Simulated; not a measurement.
Species: Pa I. Configuration: [Rn] 5f1.5 6d2 7s1.5 (fractional occupations, a model configuration). All-electron calculation, Dirac Kohn-Sham, LDA (Slater exchange, Perdew-Wang correlation), spin-unpolarised, spherical densities, point nucleus; open shells fill j = l - 1/2 first. Program: a radial shooting solver on a logarithmic mesh with Libxc functionals.

Unscreened Slater integrals over Kohn-Sham orbitals (eV). Large and small components are both included. Empty in this configuration: 5f7/2.

\begin{tabular}{lr}
integral & value \\ \hline
F0(6d3/2,6d3/2) & 7.8001 \\
F2(6d3/2,6d3/2) & 3.9703 \\
F0(6d3/2,5f5/2) & 9.7204 \\
F2(6d3/2,5f5/2) & 3.3174 \\
G1(6d3/2,5f5/2) & 2.3925 \\
G3(6d3/2,5f5/2) & 1.6542 \\
F0(6d3/2,7s1/2) & 6.6097 \\
G2(6d3/2,7s1/2) & 2.5434 \\
F0(6d3/2,6p3/2) & 9.3877 \\
F2(6d3/2,6p3/2) & 4.2751 \\
G1(6d3/2,6p3/2) & 4.6944 \\
G3(6d3/2,6p3/2) & 2.9051 \\
F0(6d3/2,5f7/2) & 9.6567 \\
F2(6d3/2,5f7/2) & 3.3770 \\
G3(6d3/2,5f7/2) & 1.7432 \\
G5(6d3/2,5f7/2) & 1.2684 \\
F0(5f5/2,5f5/2) & 16.273 \\
F2(5f5/2,5f5/2) & 7.8656 \\
F4(5f5/2,5f5/2) & 5.0537 \\
F0(5f5/2,7s1/2) & 7.5109 \\
G3(5f5/2,7s1/2) & 0.57697 \\
F0(5f5/2,6p3/2) & 13.877 \\
F2(5f5/2,6p3/2) & 6.3400 \\
G2(5f5/2,6p3/2) & 4.5692 \\
G4(5f5/2,6p3/2) & 3.2978 \\
F0(5f5/2,5f7/2) & 15.999 \\
F2(5f5/2,5f7/2) & 7.7098 \\
F4(5f5/2,5f7/2) & 4.9473 \\
G2(5f5/2,5f7/2) & 7.7024 \\
G4(5f5/2,5f7/2) & 4.9436 \\
G6(5f5/2,5f7/2) & 3.5979 \\
F0(7s1/2,7s1/2) & 5.9803 \\
F0(7s1/2,6p3/2) & 7.3488 \\
G1(7s1/2,6p3/2) & 0.81564 \\
F0(7s1/2,5f7/2) & 7.4810 \\
G3(7s1/2,5f7/2) & 0.62534 \\
F0(6p3/2,6p3/2) & 12.720 \\
F2(6p3/2,6p3/2) & 6.9264 \\
F0(6p3/2,5f7/2) & 13.713 \\
F2(6p3/2,5f7/2) & 6.3282 \\
G2(6p3/2,5f7/2) & 4.6625 \\
G4(6p3/2,5f7/2) & 3.3473 \\
F0(5f7/2,5f7/2) & 15.736 \\
F2(5f7/2,5f7/2) & 7.5659 \\
F4(5f7/2,5f7/2) & 4.8499 \\
F6(5f7/2,5f7/2) & 3.5279 \\
\end{tabular}

Cost: the calculation behind this took 0.24 s of wall time on one thread (processor not recorded).
